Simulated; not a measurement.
Results of a calculation; reference values are marked as such.
Q: These are the eigenvalues of the occupied orbitals of an atom or ion with whole-number occupations (eV). Code: a radial shooting solver on a logarithmic mesh with Libxc functionals. Model: Dirac Kohn-Sham, relativistic LDA (MacDonald-Vosko exchange, VWN5 correlation), spin-unpolarised, spherical densities, finite nucleus; Fermi nuclear charge, rms radius of each element as measured or else 0.836 A^(1/3) + 0.57 fm.

orbital  eigenvalue
1s1/2     -102646.7
2s1/2     -20670.86
2p1/2     -20005.32
2p3/2     -17138.49
3s1/2     -6777.258
3p1/2     -6478.413
3p3/2     -5810.463
3d3/2     -5331.782
3d5/2     -5190.750
4s1/2     -3085.475
4p1/2     -2953.037
4p3/2     -2738.488
4d3/2     -2530.508

Which element is it, and in what charge state? The configuration may be excited. Open shells, if any, fill j = l - 1/2 first.

A: Z = 87, francium, charge +47: Fr47+ in [Kr] 4d4. The list shows which subshells hold electrons but not how many an open one holds; the 1s level, -3772.2 hartree, gives Z - s = 86.9 by -(Z - s)^2/2, which with screening and relativity narrows Z to a few neighbours, and the depths of the outer levels then fix element, charge and occupations together.

The run behind this took 0.1 s of wall time on one thread (processor not recorded).
